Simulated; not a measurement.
The numbers below are computed, except where a source is named.
Ta3+, configuration [Kr] 4d10 4f14 5p6 5d2 6d2 (not the ground configuration).

Level of theory: Dirac Kohn-Sham, LDA (Slater exchange, Perdew-Wang correlation), spin-unpolarised, spherical densities, point nucleus; open shells fill j = l - 1/2 first (a radial shooting solver on a logarithmic mesh with Libxc functionals).

Energy parts (hartree):
total: -15607.8454
kinetic: 17518.9634
electron-nucleus: -38813.7918
Hartree: 5993.0891
exchange-correlation: -306.1061

Orbitals (lengths in bohr, moments of r in powers of bohr; <r^-3> diverges for s and p1/2):
orbital  occ.  eigenvalue (hartree)   <1/r>       <r^4>  <r^-3>
1s1/2       2             -2472.320   85.41   6.217e-07       -
2s1/2       2             -426.0954   20.74  0.00009352       -
2p1/2       2             -407.4123   20.71  0.00005645       -
2p3/2       4             -360.7761   17.49  0.00008129   15560
3s1/2       2             -99.01614   7.607    0.003474       -
3p1/2       2             -90.69976   7.526    0.003072       -
3p3/2       4             -80.66165   6.695    0.004026    3498
3d3/2       4             -66.58066   6.590    0.002745   604.1
3d5/2       6             -64.39221   6.393    0.002982   516.2
4s1/2       2             -21.65155   3.196     0.08251       -
4p1/2       2             -18.22458   3.086     0.09052       -
4p3/2       4             -15.90651   2.795      0.1190   807.5
4d3/2       4             -10.26535   2.580      0.1548   121.6
4d5/2       6              -9.83923   2.510      0.1688   101.8
5p1/2       2              -3.39632   1.143       3.487       -
5p3/2       4              -3.03035   1.048       4.627   126.9
4f5/2       6              -2.80302   2.043      0.5194   18.13
4f7/2       8              -2.72853   2.014      0.5531   17.30
5d3/2       2              -1.60775  0.8035       13.63   12.34
5d5/2       0              -1.56516  0.7849       14.80   10.30
6d3/2       2              -0.61232  0.3325       398.8   2.441
6d5/2       0              -0.60378  0.3283       418.9   2.086

The highest occupied level is 6d3/2 at -16.662 eV. The configuration is held as typed, so some empty levels lie below it. Summed over all electrons, <r^2> = 62.65 bohr^2, which gives a Langevin (diamagnetic) susceptibility term of -49.6 x 10^-6 cm^3/mol.

Timing: the run behind this took 0.24 s (wall time) on one thread (processor not recorded).
